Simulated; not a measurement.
Values are calculated unless marked as measured or tabulated.
Ir2+, configuration [Xe] 4f14 5d6 6s1 (not the ground configuration).

Level of theory: scalar-relativistic Kohn-Sham, PBEsol, spin-polarised, spherical densities, finite nucleus; open shells are filled with parallel spins first (spin-orbit coupling, left out, can overturn this in heavy ions); Fermi nuclear charge, rms radius 5.4032 fm (a radial shooting solver on a logarithmic mesh with Libxc functionals).

Energy parts (Ry):
total: -35636.1354
kinetic: 39598.1135
electron-nucleus: -88308.1191
Hartree: 13754.7893
exchange-correlation: -680.9192

Orbitals (lengths in bohr, moments of r in powers of bohr):
orbital,occ.,eigenvalue (Ry),<r^4>,<r^2>
1s up,1,-5592.817,4.816e-07,0.0004198
1s down,1,-5592.816,4.816e-07,0.0004198
2s up,1,-979.7597,0.00007131,0.006422
2s down,1,-979.7396,0.00007131,0.006422
2p up,3,-851.7434,0.00005704,0.005365
2p down,3,-851.7268,0.00005704,0.005365
3s up,1,-230.3329,0.002595,0.04152
3s down,1,-230.3241,0.002595,0.04152
3p up,3,-192.8823,0.002825,0.04246
3p down,3,-192.8727,0.002825,0.04246
3d up,5,-151.5662,0.002174,0.03517
3d down,5,-151.5513,0.002174,0.03517
4s up,1,-50.33370,0.05929,0.2024
4s down,1,-50.31332,0.05928,0.2024
4p up,3,-38.04409,0.07918,0.2309
4p down,3,-38.02432,0.07909,0.2309
4d up,5,-22.93286,0.1123,0.2650
4d down,5,-22.90949,0.1118,0.2647
4f up,7,-6.13688,0.2672,0.3524
4f down,7,-6.10046,0.2579,0.3482
5s up,1,-8.80660,1.679,1.074
5s down,1,-8.65660,1.637,1.061
5p up,3,-5.63117,3.151,1.444
5p down,3,-5.44085,3.057,1.422
5d up,5,-2.06741,14.40,2.898
5d down,1,-1.82670,15.11,2.924
6s up,1,-1.75021,66.99,6.765
6s down,0,-1.54046,77.77,7.232

The highest occupied level is 6s up at -23.813 eV. Spin moment in Bohr magnetons: 5. The electron density at the nucleus is 1.946e+06 e/bohr^3 (large components only). The density falls to 0.001 e/bohr^3 at r = 3.79 bohr. The spin density at the nucleus is 153.1 e/bohr^3 (1s 0.3, 2s -1.9, 3s 0.1, 4s 2.0, 5s -21.5, 6s 174.0).

The run behind this took 0.42 s of wall time on one thread (processor not recorded).
